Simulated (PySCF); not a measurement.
## Static response to an electric field

Species: C₅H₄FNO.
Structure used (GFN2-xTB, normal-mode sample at 300 K), in Å, numbered top down from 1:
```
atom  x, y, z in Å
N1    -2.5368   -0.2489   -1.0749
C2    -1.9553   -0.7659   -0.0182
O3    -2.6190   -1.3206    0.8644
C4    -0.5742   -0.4880    0.2573
C5     0.5604   -0.3269    0.4754
C6     1.7871    0.1614    1.0237
C7     2.5384    0.9634    0.2403
F8     2.1931    1.2681   -1.0002
H9    -2.0339    0.2448   -1.7535
H10   -3.6096   -0.1212   -1.0203
H11    2.1049   -0.1581    2.0257
H12    3.4949    1.4010    0.5437
```

Level: CAM-B3LYP/def2-SVPD (PySCF), static field, nuclei fixed, core orbitals frozen in the response. The polarisability tensor in these axes (au):

```
x   109.92  20.54   4.40
y    20.54  56.64  -9.02
z     4.40  -9.02  63.18
```

Q: Give the principal values, the mean and the anisotropy Δα = √{½[(α1 − α2)² + (α2 − α3)² + (α1 − α3)²]}.

A: Principal values 44.37, 68.42 and 116.94 au; mean 76.58 au = 11.35 Å³ = 12.63 × 10⁻⁴⁰ C²·m²/J; Δα = 64.03 au (84 % of the mean).

Q: What is the dipole moment, and where does it point?

A: (2.19, 2.66, -1.75) D, 3.86 D in size, pointing from the negative to the positive side. Measured along this direction, the outermost atoms are O3 at the negative end and H12 at the positive end.

Q: Traceless (Buckingham) quadrupole moment about the centre of nuclear charge: eigenvalues?

A: -21.07, -3.98, 25.06 D·Å. The values depend on the origin, since the dipole doesn't vanish. The electronic extent ⟨r²⟩ about the same centre is 1324 bohr², a root-mean-square distance of 2.53 Å for the 58 electrons.

Q: Sum over states: ᾱ = Σ f/ω², ω in Eh. What share falls to these 5 lowest TDDFT singlets (eV, f)? 4.45, 0.0002; 5.31, 0.4148; 5.54, 0.0057; 6.26, 0.0658; 6.50, 0.0082.

A: They add up to 12.42 au, 16.2 % of the 76.58 au; the largest single term is 10.89 au, from the state at 5.31 eV. Terms in order: 0.01, 10.89, 0.14, 1.24, 0.14 au. Higher excitations give the rest. The strengths listed sum to 0.495.

Q: How large is μ²/3kT at 500 K beside α?

A: In Gaussian units μ²/3kT = 72.13 Å³ against 11.35 Å³, a ratio of 6.36; the Debye molar polarisation (4π/3)N_A(α + μ²/3kT) is 210.6 cm³/mol, leaving out the vibrational part.

The geometry is no minimum: it is one classical normal-mode sample at 300 K about the GFN2-xTB minimum, 0.55 eV above it at that level.

Timing: the TDDFT CAM-B3LYP/def2-SVPD run behind this (12 atoms in its input) took 1.7 min on one thread (processor not recorded).
